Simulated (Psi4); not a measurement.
F$_{3}$MoO, charge +1, triplet, at a GFN2-xTB geometry of the parent state (such geometries of metal compounds can be far from the true shape) (the multiplicity is a formal guess) (core potentials on Mo); M06-2X/def2-SVP run with Psi4.

Psi4 was given this input:
```
memory 2 GB

molecule mol {
1 3
Mo    0.010061    0.005173   -0.011636
O     1.014249    0.521513   -1.172991
F     0.937270   -0.852367    1.142779
F    -1.156663   -1.013186   -0.739280
F    -0.729115    1.377843    0.693462
}

set {
  basis def2-svp
  reference uks
}

energy('m06-2x')
print_variables()
```

Task: Predict the main parts of the log of this Psi4 run.

Result: 
```
   => Loading Basis Set <=

    Name: DEF2-SVP
    Role: ORBITAL
    Keyword: BASIS

    !!!  WARNING: ECP capability is in beta. Please check occupations closely.  !!!

         ---------------------------------------------------------
                                   SCF
               by Justin Turney, Rob Parrish, Andy Simmonett
                          and Daniel G. A. Smith
                              UKS Reference
         ---------------------------------------------------------

  ==> Geometry <==

    Molecular point group: c1
    Full point group: C1

    Geometry (in Angstrom), charge = 1, multiplicity = 3:

       Center              X                  Y                   Z               Mass
    ------------   -----------------  -----------------  -----------------  -----------------
         MO           0.014814108266     0.007617128539    -0.017132862046    97.905404820000
         O            1.019002108266     0.523957128539    -1.178487862046    15.994914619570
         F            0.942023108266    -0.849922871461     1.137282137954    18.998403162730
         F           -1.151909891734    -1.010741871461    -0.744776862046    18.998403162730
         F           -0.724361891734     1.380287128539     0.687965137954    18.998403162730

  Running in c1 symmetry.

  Rotational constants: A =      0.12656  B =      0.12656  C =      0.11158 [cm^-1]
  Rotational constants: A =   3794.29010  B =   3794.28846  C =   3344.97536 [MHz]
  Nuclear repulsion =  241.523718398835030

  Charge       = 1
  Multiplicity = 3
  Electrons    = 48
  Nalpha       = 25
  Nbeta        = 23

  ==> Algorithm <==

  SCF Algorithm Type is DF.
  DIIS enabled.
  MOM disabled.
  Fractional occupation disabled.
  Guess Type is SAD.
  Energy threshold   = 1.00e-06
  Density threshold  = 1.00e-06
  Integral threshold = 1.00e-12

  ==> Primary Basis <==

  Basis Set: DEF2-SVP
    Blend: DEF2-SVP
    Number of shells: 35
    Number of basis functions: 87
    Number of Cartesian functions: 96
    Spherical Harmonics?: true
    Max angular momentum: 3

  Core potential: DEF2-SVP
    Number of shells: 4
    Number of ECP primitives: 14
    Number of ECP core electrons: 28
    Max angular momentum: 3

  ==> DFT Potential <==

   => LibXC <=

    Version 7.1.2
    S. Lehtola, C. Steigemann, M. J. T. Oliveira, and M. A. L. Marques,  SoftwareX 7, 1–5 (2018) (10.1016/j.softx.2017.11.002)

   => Composite Functional: M06-2X <=

    Hybrid M06-2X Meta-GGA XC Functional  (10.1007/s00214-007-0310-x)
    Y. Zhao and D. G. Truhlar,  Theor. Chem. Acc., 120, 215, 2008

    Deriv               =              1
    GGA                 =           TRUE
    Meta                =           TRUE

    Exchange Hybrid     =           TRUE
    MP2 Hybrid          =          FALSE

   => Exchange Functionals <=

    1.0000   XC_HYB_MGGA_X_M06_2X

   => Exact (HF) Exchange <=

    0.5400               HF

   => Correlation Functionals <=

    1.0000   XC_MGGA_C_M06_2X

   => LibXC Density Thresholds  <==

    XC_MGGA_C_M06_2X:  1.00E-12
    XC_HYB_MGGA_X_M06_2X:  1.00E-15

   => Molecular Quadrature <=

    Radial Scheme          =       TREUTLER
    Pruning Scheme         =           NONE
    Nuclear Scheme         =       TREUTLER

    Blocking Scheme        =         OCTREE
    BS radius alpha        =              1
    Pruning alpha          =              1
    Radial Points          =             75
    Spherical Points       =            302
    Total Points           =         109313
    Total Blocks           =            879
    Max Points             =            256
    Max Functions          =             85
    Weights Tolerance      =       1.00E-15

   => Loading Basis Set <=

    Name: (DEF2-SVP AUX)
    Role: JKFIT
    Keyword: DF_BASIS_SCF

  ==> Integral Setup <==

  SCF_SUBTYPE=INCORE selected. In-core MEM_DF algorithm will be used.
  Using in-core AOs.

  ==> MemDFJK: Density-Fitted J/K Matrices <==

    J tasked:                   Yes
    K tasked:                   Yes
    wK tasked:                   No
    Algorithm:                 Core
    Schwarz Cutoff:           1E-12
    Mask sparsity (%):       1.6383
    Fitting Condition:        1E-10

   => Auxiliary Basis Set <=

  Basis Set: (DEF2-SVP AUX)
    Blend: DEF2-UNIVERSAL-JKFIT
    Number of shells: 149
    Number of basis functions: 563
    Number of Cartesian functions: 756
    Spherical Harmonics?: true
    Max angular momentum: 6

  Minimum eigenvalue in the overlap matrix is 1.3523644671E-02.
  Reciprocal condition number of the overlap matrix is 3.4815514847E-03.
    Using symmetric orthogonalization.

  ==> Pre-Iterations <==

  SCF Guess: Superposition of Atomic Densities via on-the-fly atomic UHF (no occupation information).

   -------------------------
    Irrep   Nso     Nmo
   -------------------------
     A         87      87
   -------------------------
    Total      87      87
   -------------------------

  ==> Iterations <==

                           Total Energy        Delta E     RMS |[F,P]|

   @DF-UKS iter SAD:  -441.88627150654651   -4.41886e+02   0.00000e+00
   @DF-UKS iter   1:  -441.59586486363656    2.90407e-01   1.05353e-02 DIIS/ADIIS
   @DF-UKS iter   2:  -440.47496941307804    1.12090e+00   2.36071e-02 DIIS/ADIIS
   @DF-UKS iter   3:  -441.97262037388214   -1.49765e+00   1.56896e-03 DIIS/ADIIS
   @DF-UKS iter   4:  -441.98046690032555   -7.84653e-03   8.09356e-04 DIIS/ADIIS
   @DF-UKS iter   5:  -441.98295184293397   -2.48494e-03   2.61133e-04 DIIS/ADIIS
   @DF-UKS iter   6:  -441.98412932929671   -1.17749e-03   1.31214e-04 DIIS/ADIIS
   @DF-UKS iter   7:  -441.98477649777902   -6.47168e-04   9.72355e-05 DIIS
   @DF-UKS iter   8:  -441.98515783279828   -3.81335e-04   8.34110e-05 DIIS
   @DF-UKS iter   9:  -441.98541766387444   -2.59831e-04   6.56772e-05 DIIS
   @DF-UKS iter  10:  -441.98559523208581   -1.77568e-04   6.51162e-05 DIIS
   @DF-UKS iter  11:  -441.98552523072692    7.00014e-05   6.41619e-05 DIIS
   @DF-UKS iter  12:  -441.98451994056677    1.00529e-03   6.99246e-05 DIIS
   @DF-UKS iter  13:  -441.98436318625124    1.56754e-04   6.27181e-05 DIIS
   @DF-UKS iter  14:  -441.98435972913751    3.45711e-06   5.99851e-05 DIIS
   @DF-UKS iter  15:  -441.98424622614942    1.13503e-04   4.66383e-05 DIIS
   @DF-UKS iter  16:  -441.98413414164696    1.12085e-04   4.29870e-05 DIIS
   @DF-UKS iter  17:  -441.98415366364355   -1.95220e-05   2.89851e-05 DIIS
   @DF-UKS iter  18:  -441.98419114712368   -3.74835e-05   2.60274e-05 DIIS
   @DF-UKS iter  19:  -441.98420700882178   -1.58617e-05   2.65341e-05 DIIS
   @DF-UKS iter  20:  -441.98413656881496    7.04400e-05   3.13187e-05 DIIS
   @DF-UKS iter  21:  -441.98397341406161    1.63155e-04   2.50878e-05 DIIS
   @DF-UKS iter  22:  -441.98391965403448    5.37600e-05   1.29459e-05 DIIS
   @DF-UKS iter  23:  -441.98389927902855    2.03750e-05   1.06995e-05 DIIS
   @DF-UKS iter  24:  -441.98389281567779    6.46335e-06   6.29112e-06 DIIS
   @DF-UKS iter  25:  -441.98389223049611    5.85182e-07   6.44068e-06 DIIS
   @DF-UKS iter  26:  -441.98389242407126   -1.93575e-07   3.33014e-06 DIIS
   @DF-UKS iter  27:  -441.98389254005235   -1.15981e-07   2.41201e-06 DIIS
   @DF-UKS iter  28:  -441.98389259303201   -5.29797e-08   1.98633e-06 DIIS
   @DF-UKS iter  29:  -441.98389276691609   -1.73884e-07   1.64347e-06 DIIS
   @DF-UKS iter  30:  -441.98389296268221   -1.95766e-07   1.69266e-06 DIIS
   @DF-UKS iter  31:  -441.98389309388807   -1.31206e-07   1.56794e-06 DIIS
   @DF-UKS iter  32:  -441.98389327594259   -1.82055e-07   1.57669e-06 DIIS
   @DF-UKS iter  33:  -441.98389299267660    2.83266e-07   1.58226e-06 DIIS
   @DF-UKS iter  34:  -441.98389259102174    4.01655e-07   1.55695e-06 DIIS
   @DF-UKS iter  35:  -441.98389239558378    1.95438e-07   1.55591e-06 DIIS
   @DF-UKS iter  36:  -441.98389239648941   -9.05629e-10   1.55325e-06 DIIS
   @DF-UKS iter  37:  -441.98389232375786    7.27316e-08   1.55289e-06 DIIS
   @DF-UKS iter  38:  -441.98389167754374    6.46214e-07   1.53119e-06 DIIS
   @DF-UKS iter  39:  -441.98388905751915    2.62002e-06   1.46105e-06 DIIS
   @DF-UKS iter  40:  -441.98388590179434    3.15572e-06   1.48854e-06 DIIS
   @DF-UKS iter  41:  -441.98388541416642    4.87628e-07   1.39337e-06 DIIS
   @DF-UKS iter  42:  -441.98388104186660    4.37230e-06   1.48789e-06 DIIS
   @DF-UKS iter  43:  -441.98388104233317   -4.66571e-10   1.45079e-06 DIIS
   @DF-UKS iter  44:  -441.98387832207584    2.72026e-06   3.35055e-06 DIIS
   @DF-UKS iter  45:  -441.98387832423009   -2.15425e-09   4.01928e-06 DIIS
   @DF-UKS iter  46:  -441.98387808276436    2.41466e-07   5.40580e-06 DIIS
   @DF-UKS iter  47:  -441.98387871494350   -6.32179e-07   3.32150e-06 DIIS
   @DF-UKS iter  48:  -441.98387846931843    2.45625e-07   4.49532e-06 DIIS
   @DF-UKS iter  49:  -441.98387800992111    4.59397e-07   4.59989e-06 DIIS
   @DF-UKS iter  50:  -441.98387749733791    5.12583e-07   1.16379e-06 DIIS
   @DF-UKS iter  51:  -441.98387690755845    5.89779e-07   1.69034e-06 DIIS
   @DF-UKS iter  52:  -441.98387663404679    2.73512e-07   1.15906e-06 DIIS
   @DF-UKS iter  53:  -441.98387662538005    8.66675e-09   2.94788e-07 DIIS
  Energy and wave function converged.

  ==> Post-Iterations <==

   Electrons on quadrature grid:
      Nalpha   =   24.9999866276 ; deviation = -1.337e-05
      Nbeta    =   22.9999871096 ; deviation = -1.289e-05
      Ntotal   =   47.9999737372 ; deviation = -2.626e-05

   @Spin Contamination Metric:   1.165085081E-02
   @S^2 Expected:                2.000000000E+00
   @S^2 Observed:                2.011650851E+00
   @S   Expected:                1.000000000E+00
   @S   Observed:                1.000000000E+00

    Orbital Energies [Eh]
    ---------------------

    Alpha Occupied:

[...]
      25A     -0.555846

    Alpha Virtual:

[...]
    Beta Occupied:

[...]
    Beta Virtual:

[...]
      87A     39.042171

    Final Occupation by Irrep:
              A
    DOCC [    23 ]
    SOCC [     2 ]
    NA   [    25 ]
    NB   [    23 ]

  @DF-UKS Final Energy:  -441.98387662538005

   => Energetics <=

    Nuclear Repulsion Energy =            241.5237183988350296
    One-Electron Energy =               -1103.4491931970446785
    Two-Electron Energy =                 442.7783786107125366
    DFT Exchange-Correlation Energy =     -22.8367804378829611
    Empirical Dispersion Energy =           0.0000000000000000
    VV10 Nonlocal Energy =                  0.0000000000000000
    Total Energy =                       -441.9838766253800486

  UHF NO Occupations:
  HONO-2 :   23  A 1.9979946
  HONO-1 :   24  A 1.0000000
  HONO-0 :   25  A 1.0000000
  LUNO+0 :   26  A 0.0020054
  LUNO+1 :   27  A 0.0016499
  LUNO+2 :   28  A 0.0013201
  LUNO+3 :   29  A 0.0002264

Computation Completed

Properties will be evaluated at   0.000000,   0.000000,   0.000000 [a0]

Properties computed using the SCF density matrix

 Multipole Moments:

 ------------------------------------------------------------------------------------
     Multipole            Electronic (a.u.)      Nuclear  (a.u.)        Total (a.u.)
 ------------------------------------------------------------------------------------

 L = 1.  Multiply by 2.5417464519 to convert [e a0] to [Debye]
 Dipole X            :          0.4080256           -0.0922634            0.3157622
 Dipole Y            :          0.2618280           -0.0474353            0.2143927
 Dipole Z            :         -0.4746346            0.1067143           -0.3679203
 Magnitude           :                                                    0.5301277

 ------------------------------------------------------------------------------------

  Variable Map:
  ----------------------------------------------------------------------------
[...]
  Array Variable Map:
  ----------------------------------------------------------------------------
[...]
[...]
```
